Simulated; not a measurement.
Reactions of BH4NSe (`NB[SeH]`).

Calculated with an electronic-structure code (gas phase, PBE0-D4/def2-TZVP geometries, no zero-point term in ΔE). CBS: MP2 limit from def2 TZ/QZ plus the TZ coupled-cluster correction, frozen cores. This one scheme is used for every species. For Ge, Se outer-core shells are correlated without core-valence functions, which leaves a few kJ/mol of doubt a bond. Scalar relativity is left out up to krypton. One conformer a species, not always the lowest.

```tsv
reaction	HF/CBS(def2) (kcal/mol)
`NB[SeH]` + `O[SiH3]` → `NBO[SiH3]` + H₂Se	-18.8
`NB[SeH]` + `O[SiH2][AlH2]` → `B[SeH]` + `[NH2][AlH][SiH2]O`	4.7
`NB[SeH]` + `[CH3][GeH]([F])[SeH]` → `NB(F)[SeH]` + `[CH3][GeH2][SeH]`	-12.7
`NB[SeH]` + CH₃NH₂ → `CNBN` + H₂Se	-10.0
`NB[SeH]` + `COC(O)C=N` → `COC(O)[SeH]` + `N=CBN`	27.0
`NB[SeH]` + `ClC1=NCO1` → `[SeH]C1=NCO1` + `NBCl`	-12.8
`NB[SeH]` + `N#COCO` → `OCOB[SeH]` + `N#CN`	-9.0
`NB[SeH]` + `OPO` → `OP(O)[SeH]` + `BN`	9.9
`NB[SeH]` + `C=NC(=N)F` → `C=NB[SeH]` + `N=C(N)F`	4.1
```

(1) Give the CCSD(T)/CBS values in the same order. (Estimate.)

Largest T1 diagnostic: 0.014, for `C=NC(=N)F`.

Results:

(1) Computed: -13.6, 2.6, -12.0, -7.8, 26.0, -11.2, -9.3, 8.0, 3.9 kcal/mol.

Wall-clock times of runs on species here (3 to 13 atoms): PBE0-D4/def2-TZVP relaxation (27 runs), 3.3 to 93 s each; PBE0-D4/def2-TZVP vibrational analysis (24 runs), 4.5 s to 3 min each. They ran on 2 to 4 threads of various AMD EPYC, Arm Neoverse and Intel Xeon processors (where recorded). Some hosts were shared, and the program was a development build.
